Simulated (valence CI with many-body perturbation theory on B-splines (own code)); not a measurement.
Results of a calculation; reference values are marked as such.
**Sensitivity of CI+MBPT for Cu24+**

Method: valence CI with perturbative core correlation (CI+MBPT): three valence electrons over a frozen Dirac-Fock core [He], radial functions for each j: 6 s, 6 p, 5 d, 3 f, 1 g, with the one-electron correlation potential Σ1 (screened to all orders), the two-electron term Σ2, the three-electron term Σ3, Breit, model QED; selected single and double excitations, second order for the rest, scaled by the run's own slope (own B-spline code, finite nucleus).

No measured spectrum was set against this ion. As an estimate, levels of excited configurations hold to 0.05 to 0.15 % of their energy, terms of the ground configuration to about 0.5 %.

The reference run has the lowest level 2s2.2p 2P°_1/2 and an ionisation energy of 2307.80 eV. Its largest variational space holds 4301 state functions.

Names give the largest LS component (configuration and term), which can be under half, so a name can repeat, a term be missing and a line seem to break the LS rules; names also repeat where a configuration has a term twice.

Changed runs:
A. highest l in the core sums 6 → 4
B. scale of Σ1 1 → 0; scale of Σ2 1 → 0; three-electron term on → off
C. hole-hole ladder in Σ2 on → off; screening of Σ1 on → off
D. start configuration 2s2 2p1 → 2s2 3p1 (bad on purpose)

Excitation energies of the reference run in cm⁻¹, and shifts in cm⁻¹:

```csv
Level,Reference,A,B,C
2s2.2p 2P°_3/2,191281,+0.7,-166,-4.0
2s.2p2 4P_1/2,484882,-14,+1530,-74
2s.2p2 4P_3/2,583932,-13,+1379,-84
2s.2p2 4P_5/2,661866,-13,+1404,-84
2s.2p2 2D_3/2,902394,-13,+2301,-84
2s.2p2 2D_5/2,955201,-13,+1953,-85
2s.2p2 2P_1/2,1011450,-14,+3596,-38
2s.2p2 2S_1/2,1215050,-13,+2517,+20
2s.2p2 2P_3/2,1228160,-13,+4084,-85
2p3 4S°_3/2,1513300,-28,+5732,-61
2p3 2D°_3/2,1683850,-28,+5243,-66
2p3 2D°_5/2,1735690,-28,+5102,-83
Ionisation energy (eV),2307.80,+0.0021,-0.23,-0.0042
```

Run D: It gave no result: the start configuration must fill the lowest shells above the core. The program said: "3p is not the lowest shell of its kind above the core".

Timing: 3 of the runs behind this needed 6.8 to 7.4 s of wall time each, on one thread of Arm Neoverse V1. The hosts were shared with other jobs, which can slow a run.
